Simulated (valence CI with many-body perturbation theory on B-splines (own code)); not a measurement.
**Which ion has this spectrum?**

A relativistic CI+MBPT calculation for an atom or ion with 16 electrons gives these levels (Ry):

| J | Parity | E | g |
| --- | --- | --- | --- |
| 2 | even | 0.00 | 1.30 |
| 0 | even | 2.68 |  |
| 2 | odd | 31.68 | 1.02 |
| 3 | odd | 32.80 | 1.04 |
| 1 | odd | 32.94 | 1.04 |
| 0 | odd | 33.03 |  |
| 2 | even | 64.78 | 0.75 |
| 0 | even | 68.37 |  |
| 4 | odd | 80.26 | 1.22 |
| 2 | odd | 81.61 | 1.18 |
| 3 | odd | 83.78 | 1.20 |
| 1 | odd | 85.43 | 1.06 |
| 3 | even | 114.22 | 1.05 |
| 2 | even | 115.64 | 1.14 |

The energies are calculated, and their last digits are not significant.

Q: Which is it?
A. Fl98+
B. Ts101+
C. Lv100+
D. Og102+

A: B. Ts101+, ground level (3s^2 3p1/2^2 3p3/2^2) J=2.

Timing: the calculation behind this took 6.5 min of wall time on one thread of Intel Xeon at 2.3 GHz. The host was shared with other jobs, which can slow a run.
